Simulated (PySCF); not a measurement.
Lewis adducts of Al(H)3. Gas-phase values, no solvent. One relaxed conformer stands for each flexible species; it need not be the lowest. Strings in code marks are SMILES.

All values below come from PBE-D3(BJ)/def2-TZVP // B3LYP-D3(BJ)/def2-SVP (PySCF). All candidates: neutral, multiplicity 1. Excitations are Tamm–Dancoff values on a coarser integration grid. The basis has no diffuse functions, so Rydberg states are missing or too high.

S1 excitation (TDA): 3.70 eV
LUMO: -2.58 eV
HOMO: -6.29 eV

Question: Which member has these values?
(A) [Al(H)3(H2O)]
(B) [Al(H)3(H2S)]
(C) [Al(H)3(NCH)]
(D) [Al(H)3(N(CH3)3)]

Answer: C, [Al(H)3(NCH)]. The others give [Al(H)3(H2S)]: 4.93 eV, -1.65 eV, -6.57 eV; [Al(H)3(N(CH3)3)]: 5.74 eV, -0.44 eV, -6.10 eV; [Al(H)3(H2O)]: 4.70 eV, -1.64 eV, -6.28 eV
